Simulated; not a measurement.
Two isomers of CH5BClNSi: A = `Cl[SiH2]B1CN1`, B = `Cl[SiH2]C1BN1`.

Program: an electronic-structure code. Geometries: PBE0-D4/def2-TZVP. ΔE: electronic, gas phase. CCSD(T)/CBS is the MP2 limit (def2-TZVPP, def2-QZVPP) plus CCSD(T) − MP2 in def2-TZVPP, frozen cores. Functionals use def2-TZVPP. B3LYP here is the variant with VWN-RPA as its local correlation; programs differ in this. One conformer a species, not always the lowest.

A:

```xyz
10

Cl   -1.7463   -0.3905    2.5089
Si   -1.7334    0.0488    0.4906
B     0.1383   -0.0297   -0.1640
C     1.6743    0.2958   -0.0931
N     0.9751   -0.4728   -1.1162
H    -2.2953    1.4133    0.3217
H    -2.6366   -0.9241   -0.1740
H     2.3322   -0.2597    0.5729
H     2.0588    1.2707   -0.3878
H     1.2329   -0.9518   -1.9589
```

B:

```xyz
10

Cl   -2.8815   -0.8747   -0.0703
Si   -1.2485    0.2675   -0.5962
C     0.2931   -0.5733   -0.0071
B     1.0936   -0.0575    1.2455
N     1.5431    0.2293    0.0178
H    -1.3744    1.6004    0.0455
H    -1.3050    0.4342   -2.0726
H     0.4110   -1.6240   -0.2840
H     1.2883    0.0448    2.4063
H     2.1802    0.5531   -0.6848
```

Problem. Which isomer does CCSD(T)/CBS put lower? Give the gap. (Best estimate.)

Solution. Computed: B, by 1.7 kcal/mol.

Problem. Give E(B) − E(A) in kcal/mol with HF/def2-TZVPP, CCSD(T)/def2-TZVPP, B3LYP, B2PLYP, MP2/def2-TZVPP, r2SCAN-D4, ωB97M-V. (An estimate is asked.)

Solution. The program gave: HF/def2-TZVPP -2.1, CCSD(T)/def2-TZVPP -1.1, B3LYP -0.7, B2PLYP -1.4, MP2/def2-TZVPP -2.5, r2SCAN-D4 -1.1, ωB97M-V -2.5. None reverses the order clearly.

Largest T1 diagnostic: 0.013.

Wall times of runs on species here (10 atoms): PBE0-D4/def2-TZVPP single point (2 runs), 1.4 to 3.1 s each; wB97M-V/def2-TZVPP single point (2 runs), 4.9 to 12 s each; PBE0-D4/def2-TZVP relaxation (2 runs), 24 to 29 s each; PBE0-D4/def2-TZVP vibrational analysis, 2.3 min. They ran on 4 threads of Arm Neoverse V1 or Intel Xeon 6975P-C (where recorded). Some hosts were shared, so the times are rough. The program was a development build.
